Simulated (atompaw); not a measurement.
Scattering properties, PAW (atompaw) potential for polonium

atompaw 4.2.0.5 input, output lines left out:

```
Po 84
LDA-PW scalarrelativistic loggrid 2001 logderivrange -15 5 501
6 6 5 4 0 0
6 1 4
0 0 0
c
c
c
c
v
v
c
c
c
v
v
c
c
v
c
3
1.40 1.20 0.95 0.85
n
n
y
1.9
n
y
0.4
y
2.05
n
custom rrkj gramschmidtortho sinc
4 0 ultrasoft
1.40
1.40
1.20
1.40
1.15
1.40
1.40
1.40
```

The phase is arctan(r·u′/u) with u = r·R(r), unwrapped; energies in Ry, scanned from -15 to 5 Ry. A pole is an energy at which the radial function vanishes at the test radius. The pseudo phase is shifted by a multiple of π to meet the all-electron one at the reference energy, and phase errors are pseudo minus all-electron; the curves can meet again beyond the range given. Levels narrower than the energy grid can be missing from the lists of poles.

Q: For each channel, where are the poles, and over which energies does the pseudopotential scatter like the atom?

A:

```
channel  radius (bohr)  reference energy (Ry)  poles, all-electron  poles, pseudo  unbroken range about the reference energy with phases within 0.05 rad  phase error 1 Ry above the reference energy (rad)
      s           1.41                  -1.26               -11.82         -11.82                                                        the whole range                                             +0.000
      p           1.41                  -0.43                -6.10          -6.11                                                              below 4.2                                             -0.000
      d           1.41                  -2.45                 1.17   -10.19, 1.18                                                            above -10.0                                             +0.000
      f           1.41                   0.40               -12.72           none                                                            above -12.5                                             -0.000
```

Note: ghost states, extra bound levels that the all-electron valence spectrum of the same l lacks: s at -443.2 eV, d at -138.9 eV. A true bound ghost makes a file unfit for plane-wave use.

Phases in the s channel:

```tsv
E (Ry)	all-electron	pseudo
-15.00	1.193	1.193
-14.04	0.949	0.950
-13.08	-0.856	-0.856
-12.12	-1.517	-1.517
-11.16	-1.640	-1.640
-10.20	-1.696	-1.696
-9.24	-1.733	-1.733
-8.28	-1.762	-1.762
-7.32	-1.790	-1.790
-6.36	-1.818	-1.817
-5.40	-1.848	-1.848
-4.44	-1.884	-1.884
-3.48	-1.929	-1.929
-2.52	-1.987	-1.987
-1.56	-2.067	-2.067
-0.60	-2.184	-2.184
0.36	-2.372	-2.371
1.32	-2.686	-2.685
2.28	-3.169	-3.166
3.24	-3.678	-3.673
4.20	-4.027	-4.023
```

The phases are scanned on a grid, which can step over a narrow ghost, so a range of agreement may be shorter than given.

Time and hardware: the atompaw run behind this needed 9.4 s on one thread (processor not recorded).
